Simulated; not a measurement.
Computed with an electronic-structure code on PBE0-D4/def2-TZVP structures; ΔE is electronic, products minus reactants. CCSD(T)/CBS adds triple-zeta CCSD(T) − MP2 to the extrapolated MP2 energy (def2 sets, frozen cores). This one scheme is used for every species. DFT in def2-TZVPP. Elements past krypton have def2 core potentials. For In outer-core shells are correlated without core-valence functions, which leaves a few kJ/mol of doubt a bond. One conformer a species, not always the lowest.

Reaction (ligand exchange at the In–C bond): `[CH3][In]([F])[O][SiH3]` + HCl → `[F][In]([Cl])[O][SiH3]` + CH₄

CCSD(T)/CBS gives -25.0 kcal/mol.

Task: Another level gave -25.2 kcal/mol. Which?
A. SCS-MP2/def2-TZVPP
B. LDA (SPW92)/def2-TZVPP
C. r2SCAN0-D4/def2-TZVPP
D. HF/def2-TZVPP

Result: A. SCS-MP2/def2-TZVPP -25.2, LDA (SPW92) -21.9, r2SCAN0-D4 -26.6, HF/def2-TZVPP -31.9 kcal/mol.

Largest T1 diagnostic among the species: 0.015.

From PBE to PBE0 (25 % exact exchange), in def2-TZVPP and without D4, ΔE moves by −1.1 kcal/mol. Leaving LDA and LC-ωPBE aside and taking each functional with its dispersion term where it has one, the values, not all of them listed here, spread over 3.8 kcal/mol, from B97M-V to PBE-D4. LDA lies +2.6 kcal/mol from PBE without D4. In def2-TZVPP, CCSD(T) changes the Hartree–Fock value by +7.4 kcal/mol (the triples alone add +0.4 kcal/mol) and MP2 changes it by +7.5 kcal/mol.

CCSD(T)/CBS has its own doubt, a few kJ/mol and more with outer-core shells, so smaller differences from it don't rank the levels.

Wall times of runs on species here (2 to 11 atoms): PBE-D4/def2-TZVPP single point (4 runs), 0.25 to 9.1 s each on 2 to 4 threads; PBE0-D4/def2-TZVP vibrational analysis (4 runs), 1.5 s to 3.1 min each on 2 to 4 threads, plus one NVIDIA H100 GPU for one of the runs. The processor wasn't recorded. Some GPUs were shared with other jobs. The program was a development build.
